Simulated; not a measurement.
All-electron atom: the nitrogen ion N5+ in 1s1 3p1 (not the ground configuration).

All-electron calculation, non-relativistic Kohn-Sham, SCAN, spin-polarised, spherical densities, point nucleus; open shells are filled with parallel spins first; meta-GGA in the generalised Kohn-Sham scheme. Program: a radial shooting solver on a logarithmic mesh with Libxc functionals.

Energy parts (hartree):
total: -26.54078
kinetic: 26.53068
electron-nucleus: -53.71301
Hartree: 3.07615
exchange-correlation: -2.43460

Orbitals (lengths in bohr, moments of r in powers of bohr):
orbital  occ.  eigenvalue (hartree)     <r>
1s up       1             -22.41245  0.2152
3p up       1              -1.89231   2.034

The highest occupied level is 3p up at -51.492 eV. The density falls to 0.001 e/bohr^3 at r = 3.23 bohr. Virial ratio -V/T = 2.00038. The electron density at the nucleus is 109.1 e/bohr^3. Spin moment in Bohr magnetons: 2. Summed over all electrons, <r^2> = 4.825 bohr^2, which gives a Langevin (diamagnetic) susceptibility term of -3.82 x 10^-6 cm^3/mol. The spin density at the nucleus is 109.1 e/bohr^3 (1s 109.1), a Fermi contact field of 5.72e+03 T.

Timing: the run behind this took 0.04 s of wall time on one thread (processor not recorded).
